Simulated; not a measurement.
Coulomb parameter of the 6d shell of the seaborgium ion Sg+ in the model configuration [Rn] 5f14 6d1.5 7s2 7p1.5, as a second difference U = [E(n + 1) + E(n - 1) - 2 E(n)] / (1)^2 with all orbitals relaxed. "Bare": the charge of the atom changes with n. "Screened": the 7p shell takes up the change at fixed total charge, which measures U(6d,6d) + U(7p,7p) - 2 U(6d,7p). Method: scalar-relativistic Kohn-Sham, PBEsol, spin-unpolarised, spherical densities, point nucleus; computed with a radial shooting solver on a logarithmic mesh with Libxc functionals.

case	configuration	E - E(n) (eV)
start	[Rn] 5f14 6d1.5 7s2 7p1.5	0.000
bare +1	[Rn] 5f14 6d2.5 7s2 7p1.5	-11.371
bare -1	[Rn] 5f14 6d0.5 7s2 7p1.5	20.562
screened +1	[Rn] 5f14 6d2.5 7s2 7p0.5	-6.419
screened -1	[Rn] 5f14 6d0.5 7s2 7p2.5	7.871

U(bare) = 9.191 eV, U(screened by 7p) = 1.452 eV, against the Slater integral F0(6d,6d) = 12.125 eV with frozen orbitals.

Cost: 5 timed runs behind this took 0.18 to 0.2 s of wall time each (median 0.19 s), on one thread (processor not recorded).
